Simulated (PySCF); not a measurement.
# Electron correlation in W⁺ (tungsten, charge +1)

[Xe] 4f14 5d3 6s2, high-spin 4F determinant (an excited configuration). Calculation: PySCF 2.14, in x2c-TZVPPall with one added diffuse shell each of s, p, d, f type (12s8p8d4f1g, 113 functions); the spin-free X2C one-electron Hamiltonian (Gaussian nucleus). Frozen: [Xe] 4f14; 5 electrons correlated.

```json
{"level": "CCSD", "correlation energy (mhartree)": "-83.62"}
{"level": "(T)", "correlation energy (mhartree)": "-6.07"}
{"level": "CCSD(T)", "correlation energy (mhartree)": "-89.69"}
```

Diagnostics: T1 = 0.015, D1 = 0.0422, largest double amplitude 0.125.

Question: Is a single reference adequate?

Answer: Mostly. T1 lies below 0.03, but a double amplitude of this size points to a near-degeneracy that CCSD handles and MP2 describes poorly.

Timing: the PySCF run behind this took 22 s on one thread of Arm Neoverse V1. The host was shared with other jobs, which can slow a run. Work shared with other runs, such as the integrals, isn't counted.
